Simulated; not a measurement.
Program: an electronic-structure code. Geometries: PBE0-D4/def2-TZVP. ΔE: electronic, gas phase. CCSD(T)/CBS is the MP2 limit (def2-TZVPP, def2-QZVPP) plus CCSD(T) − MP2 in def2-TZVPP, frozen cores. This one scheme is used for every species. DFT in def2-TZVPP. Elements past krypton have def2 core potentials. For I, Zr outer-core shells are correlated without core-valence functions, which leaves a few kJ/mol of doubt a bond. Each species was taken in one conformer, which may not be the lowest.

`CC[SiH2]F` + `C[N](C)[Zr]([F])([F])[I]` → `CC[SiH2]I` + `C[N](C)[Zr]([F])([F])[F]`  (redistribution)

```csv
level,ΔE (kJ/mol)
PBE0-D4,25.0
B2PLYP,35.3
PBE0,24.0
SCS-MP2/def2-TZVPP,41.6
CCSD(T)/def2-TZVPP,39.8
MP2/def2-QZVPP,40.7
SCS-MP2/def2-QZVPP,39.1
MP2/CBS(def2),38.3
```

Q: What does CCSD(T)/CBS give? (An estimate is asked.)

A: Computed: +34.8 kJ/mol. The listed levels differ from it by -9.8, 0.5, -10.8, 6.8, 5.0, 5.9, 4.3, 3.5 kJ/mol.

Largest T1 diagnostic among the species: 0.016.

From PBE to PBE0 (25 % exact exchange), in def2-TZVPP and without D4, ΔE moves by +7.3 kJ/mol.

CCSD(T)/CBS has its own doubt, a few kJ/mol and more with outer-core shells, so smaller differences from it don't rank the levels.

Wall times of runs on species here: PBE0-D4/def2-TZVP vibrational analysis (3 runs), 1.7 to 3.8 min each. They ran on one NVIDIA H100 GPU, with 2 threads of AMD EPYC 7R13. Shared hosts and GPUs; development build.
